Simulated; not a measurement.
Reactions of CH₃BCl₂, SMILES `ClBCCl`.

Program: an electronic-structure code. Geometries: PBE0-D4/def2-TZVP. ΔE: electronic, gas phase. CCSD(T)/CBS is the MP2 limit (def2-TZVPP, def2-QZVPP) plus CCSD(T) − MP2 in def2-TZVPP, frozen cores. This one scheme is used for every species. DFT in def2-TZVPP. B3LYP here is the variant with VWN-RPA as its local correlation; programs differ in this. For Br, Ge outer-core shells are correlated without core-valence functions, which leaves a few kJ/mol of doubt a bond. Scalar relativity is left out up to krypton. One conformer a species, not always the lowest. Close contacts that the SMILES don't draw, and that count in the energies: Cl···B 2.14 Å in `S[SiH2]BCCl`.

```json
{"reaction": "`ClBCCl` + H₂O → `OCBCl` + HCl", "ωB97M-V (eV)": "0.23", "B3LYP-D4 (eV)": "0.23", "CCSD(T)/CBS(def2) (eV)": "0.30"}
{"reaction": "`ClBCCl` + `[Cl][GeH]([Cl])[Br]` → `ClBBr` + `Cl[CH2][GeH]([Cl])[Cl]`", "ωB97M-V (eV)": "0.20", "B3LYP-D4 (eV)": "0.22", "CCSD(T)/CBS(def2) (eV)": "0.13"}
{"reaction": "`ClBCCl` + `O[CH2][ZnH]` → `OB(Cl)CCl` + `[CH3][ZnH]`", "ωB97M-V (eV)": "-2.91", "B3LYP-D4 (eV)": "-2.83", "CCSD(T)/CBS(def2) (eV)": "-2.89"}
{"reaction": "`ClBCCl` + `CCNC` → `CCN(C)BCl` + `CCl`", "ωB97M-V (eV)": "-1.53", "B3LYP-D4 (eV)": "-1.55", "CCSD(T)/CBS(def2) (eV)": "-1.55"}
{"reaction": "`ClBCCl` + `C[O][AlH][SiH2]S` → `S[SiH2]BCCl` + `C[O][AlH][Cl]`", "ωB97M-V (eV)": "-0.74", "B3LYP-D4 (eV)": "-0.65", "CCSD(T)/CBS(def2) (eV)": "-0.72"}
{"reaction": "`ClBCCl` + `C[Si](C)(C)C` → `C[Si](C)(C)CBCl` + `CCl`", "ωB97M-V (eV)": "-0.30", "B3LYP-D4 (eV)": "-0.29", "CCSD(T)/CBS(def2) (eV)": "-0.29"}
{"reaction": "`ClBCCl` + `[SiH3]S` → `S[SiH2]BCCl` + HCl", "ωB97M-V (eV)": "1.01", "B3LYP-D4 (eV)": "1.03", "CCSD(T)/CBS(def2) (eV)": "0.97"}
{"reaction": "`ClBCCl` + `C[C](=N)[GeH3]` → `CC(=N)BCl` + `Cl[CH2][GeH3]`", "ωB97M-V (eV)": "0.01", "B3LYP-D4 (eV)": "0.03", "CCSD(T)/CBS(def2) (eV)": "0.00"}
```

Largest T1 diagnostic: 0.014, for `O[CH2][ZnH]`.

Wall-clock times of runs on species here (2 to 19 atoms): CCSD(T)/def2-QZVPP single point (3 runs), 0.95 to 28 s each on 2 threads; B97M-V/def2-TZVPP single point (19 runs), 0.55 to 16 s each on 2 to 4 threads, plus one NVIDIA H100 GPU for 2 of the runs; MP2/def2-QZVPP single point (17 runs), 5.5 to 35 s each on 2 to 4 threads, plus one NVIDIA H100 GPU for 3 of the runs; PBE0-D4/def2-TZVP vibrational analysis (17 runs), 0.8 s to 3.9 min each on 2 to 4 threads. They ran on various AMD EPYC and Arm Neoverse processors (where recorded). Some hosts and some GPUs were shared with other jobs. The program was a development build.
